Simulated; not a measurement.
Spin states of HfC, started linear. Each multiplicity (1, 3, 5) was relaxed separately from this start (or a copy with other small noise):

```xyz
2

Hf    -0.0226    -0.0160    -1.2404
C      0.0226     0.0160     1.2404
```

Charge 0. Energies are electronic, without zero-point terms. Only these multiplicities were tried. The multiplicity alone is fixed; the spatial state is the one that the search reached.

Results with r2SCANh/def2-TZVP with def2 ECPs (unrestricted):

```json
[
 {"state": "broken-symmetry M_S = 0 state", "ΔE (kcal/mol)": "0.8", "<S²>": "0.99", "point group": "C∞v", "bonding": "same bonds", "Hessian": "minimum"},
 {"state": "triplet", "ΔE (kcal/mol)": "0.0", "<S²>": "2.01", "point group": "C∞v", "bonding": "same bonds", "Hessian": "minimum"},
 {"state": "quintet", "ΔE (kcal/mol)": "14.0", "<S²>": "6.15", "point group": "C∞v", "bonding": "same bonds", "Hessian": "minimum"}
]
```

- broken-symmetry M_S = 0 state: Bonds (Å): Hf1–C2 1.832.
- triplet: Bonds (Å): Hf1–C2 1.801.
- quintet: Distances (Å): Hf1–C2 2.094.

Spin–orbit coupling is left out, which matters for heavy atoms.
broken-symmetry M_S = 0 state: With <S²> = 0.99, this M_S = 0 solution mixes singlet and triplet and is not a pure singlet.
quintet: <S²> is 6.15 against 6.00 for a pure state.
